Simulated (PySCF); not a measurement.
A series of related molecules.

All values: PBE0/pcSseg-1 (PySCF) at GFN2-xTB geometries, gas phase, one conformer each.

(1) Rank by the lowest IAO charge on any atom, lowest value first.
A. `C=C[SiH2][C@@H]([SiH3])[SiH2]OC`
B. `C=C[SiH2][C@H](C)[SiH3]`
C. `C#C[Si@H](C=C)C([SiH3])[SiH3]`

(2) Rank by the highest IAO charge on any atom, highest value first.
A. `C=C([SiH2]C([SiH3])[SiH3])C(=O)O`
B. `C=C[SiH2][C@@H]([SiH3])[SiH2]OC`
C. `C#C[Si@H](C=C)C([SiH3])[SiH3]`
D. `C=C[SiH2][C@@H]([SiH3])[SiH2]C#CC`

Answers

(1) A (-0.941 e), C (-0.922 e), B (-0.639 e).

(2) B (+1.002 e), C (+0.910 e), D (+0.774 e), A (+0.757 e).

All values together:

```
                           SMILES     formula  μ (D)  HOMO (eV)  LUMO (eV)  lowest IAO charge (e)  highest IAO charge (e)  lowest Hirshfeld charge (e)  highest Hirshfeld charge (e)
C=C[SiH2][C@@H]([SiH3])[SiH2]C#CC    C6H14Si3   1.91      -7.61      -0.35             -0.923 (C)             +0.774 (Si)                   -0.273 (C)                   +0.343 (Si)
 C=C([SiH2]C([SiH3])[SiH3])C(=O)O  C4H12O2Si3   2.03      -8.21      -1.76             -0.921 (C)             +0.757 (Si)                   -0.275 (C)                   +0.320 (Si)
          C=C[SiH2][C@H](C)[SiH3]    C4H12Si2   0.63      -7.76      -0.35             -0.639 (C)             +0.750 (Si)                   -0.189 (C)                   +0.330 (Si)
    C#C[Si@H](C=C)C([SiH3])[SiH3]    C5H12Si3   0.55      -7.97      -0.63             -0.922 (C)             +0.910 (Si)                   -0.274 (C)                   +0.371 (Si)
  C=C[SiH2][C@@H]([SiH3])[SiH2]OC   C4H14OSi3   0.82      -7.80      -0.30             -0.941 (C)             +1.002 (Si)                   -0.280 (C)                   +0.382 (Si)
```

Conformers: `[CH2:1]=[CH:2][SiH2:3][C@@H:4]([SiH3:5])[SiH2:6][C:7]#[C:8][CH3:9]` with C1–C2–Si3–C4 19°, C2–Si3–C4–Si5 65°, Si3–C4–Si6–C7 61°; `[CH2:1]=[C:2]([SiH2:3][CH:4]([SiH3:5])[SiH3:6])[C:7](=[O:8])[OH:9]` with C1–C2–Si3–C4 97°, C2–Si3–C4–Si5 73°, C1–C2–C7–O8 -163°, C2–C7–O9–H 179°; `[CH2:1]=[CH:2][SiH2:3][C@H:4]([CH3:5])[SiH3:6]` with C1–C2–Si3–C4 107°, C2–Si3–C4–C5 176°; `[CH:1]#[C:2][Si@H:3]([CH:4]=[CH2:5])[CH:6]([SiH3:7])[SiH3:8]` with C2–Si3–C4–C5 -23°, C2–Si3–C6–Si7 52°; `[CH2:1]=[CH:2][SiH2:3][C@@H:4]([SiH3:5])[SiH2:6][O:7][CH3:8]` with C1–C2–Si3–C4 -109°, C2–Si3–C4–Si5 66°, Si3–C4–Si6–O7 -57°, C4–Si6–O7–C8 180°.

Cost: 5 timed runs behind this (PBE0/pcSseg-1 NMR shielding; inputs of 18 to 23 atoms) took 35 s to 1.7 min of wall time each (median 77 s), on one thread of Arm Neoverse V1. The hosts were shared with other jobs.
